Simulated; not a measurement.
Reactions of C$_{8}$H$_{18}$O (`CC(C)(C)OC(C)(C)C`).

Computed with an electronic-structure code on PBE0-D4/def2-TZVP structures; ΔE is electronic, products minus reactants. CCSD(T)/CBS adds triple-zeta CCSD(T) − MP2 to the extrapolated MP2 energy (def2 sets, frozen cores). This one scheme is used for every species. Functionals use def2-TZVPP. For Ge outer-core shells are correlated without core-valence functions, which leaves a few kJ/mol of doubt a bond. Scalar relativity is left out up to krypton. One conformer a species, not always the lowest.

| reaction | ωB97M-V (kJ/mol) |
| --- | --- |
| `CC(C)(C)OC(C)(C)C` + `C1N[SiH2]1` → `CN1C[SiH2]1` + `CC(C)OC(C)(C)C` | 17 |
| `CC(C)(C)OC(C)(C)C` + `O[Si]Cl` → `CC(C)(C)O[Si]Cl` + `CC(C)(C)O` | -23 |
| `CC(C)(C)OC(C)(C)C` + `C#[C][AlH][F]` → `C#[C][Al]([CH3])[F]` + `CC(C)OC(C)(C)C` | -60 |
| `CC(C)(C)OC(C)(C)C` + `[CH3][GeH]([NH2])[F]` → `[CH3][GeH]([F])[NH]C(C)(C)C` + `CC(C)(C)O` | -25 |
| `CC(C)(C)OC(C)(C)C` + CH₃SH → `CSC(C)(C)C` + `CC(C)(C)O` | -47 |
| `CC(C)(C)OC(C)(C)C` + `Cl[SiH]1CN1` → `C[Si]1(Cl)CN1` + `CC(C)OC(C)(C)C` | -62 |
| `CC(C)(C)OC(C)(C)C` + `N=C(O)O` → `CN=C(O)O` + `CC(C)OC(C)(C)C` | 18 |
| `CC(C)(C)OC(C)(C)C` + `NN` → `CC(C)(C)NN` + `CC(C)(C)O` | -42 |

**Question.** Give the CCSD(T)/CBS values in the same order. (Estimate.)

**Answer.** The calculation gave: 19, -24, -58, -30, -53, -59, 20, -45 kJ/mol.

Largest T1 diagnostic: 0.014, for `O[Si]Cl`.

Wall times of runs on species here: PBE0-D4/def2-TZVP vibrational analysis (12 runs), 7.5 s to 2.8 min each. They ran on 2 to 4 threads of various AMD EPYC, Arm Neoverse and Intel Xeon processors (where recorded), plus one NVIDIA H100 GPU for one of the runs. Some shared hosts and GPUs; development build.
